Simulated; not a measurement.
Gas-phase electronic energies from the program, PBE0-D4/def2-TZVP geometries. CBS: MP2 limit from def2 TZ/QZ plus the TZ coupled-cluster correction, frozen cores. DFT in def2-TZVPP. B3LYP here is the variant with VWN-RPA as its local correlation; programs differ in this. Each species was taken in one conformer, which may not be the lowest.

Consider the ligand exchange at the Si–C bond: `[NH2][Al]([OH])[CH2][SiH3]` + `OB(O)[SiH3]` → `OB([SiH3])O[SiH3]` + `[CH3][Al]([NH2])[OH]`.

Question: Is it downhill or uphill in electronic energy at CCSD(T)/CBS, and by how much? (Best estimate.)

Answer: the program gave: Downhill: ΔE = -0.93 eV.

Question: What do these levels give: B3LYP-D4, ωB97X-V, ωB97M-V, B2PLYP, PBE, B3LYP, MP2/def2-TZVPP, CCSD/def2-TZVPP, MP2/def2-QZVPP, SCS-MP2/def2-QZVPP, MP2/CBS(def2), CCSD/CBS(def2)? (Estimate.)

Answer: the program gave: B3LYP-D4 -0.97, ωB97X-V -0.93, ωB97M-V -0.92, B2PLYP -0.97, PBE -0.80, B3LYP -0.96, MP2/def2-TZVPP -0.93, CCSD/def2-TZVPP -0.95, MP2/def2-QZVPP -0.94, SCS-MP2/def2-QZVPP -0.98, MP2/CBS(def2) -0.94, CCSD/CBS(def2) -0.95 eV.

Largest T1 diagnostic among the species: 0.014.

In def2-TZVPP, CCSD(T) changes the Hartree–Fock value by +0.18 eV (the triples alone add +0.02 eV) and MP2 changes it by +0.17 eV. From PBE to PBE0 (25 % exact exchange), in def2-TZVPP and without D4, ΔE moves by −0.04 eV.

Wall-clock times of runs on species here (9 to 13 atoms): PBE0-D4/def2-TZVPP single point (4 runs), 2.8 to 4 s each; CCSD(T)/def2-TZVPP single point (4 runs), 60 s to 4.3 min each. They ran on 2 to 4 threads of Arm Neoverse V1 or Arm Neoverse V2 (where recorded). Some hosts were shared, so the times are rough. The program was a development build.
